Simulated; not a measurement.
The numbers below are computed, except where a source is named.
All-electron atom: the magnesium ion Mg4+ in [He] 2s2 2p3.75 3d0.25 (fractional occupations, a model configuration). Code: a radial shooting solver on a logarithmic mesh with Libxc functionals. Model: Dirac Kohn-Sham, BLYP, spin-unpolarised, spherical densities, point nucleus; open shells fill j = l - 1/2 first.

Spin-orbit splittings of the eigenvalues, e(l+1/2) - e(l-1/2), with zeta = 2 splitting/(2l+1) and mean radii in bohr:

2p: occ. 3.75; splitting (eV) 0.3699; zeta (eV) 0.2466; <r> j=l-1/2 0.5975; <r> j=l+1/2 0.5991
3d: occ. 0.25; splitting (eV) 0.004770; zeta (eV) 0.001908; <r> j=l-1/2 2.059; <r> j=l+1/2 2.059

Timing: the run behind this took 0.06 s of wall time on one thread (processor not recorded).
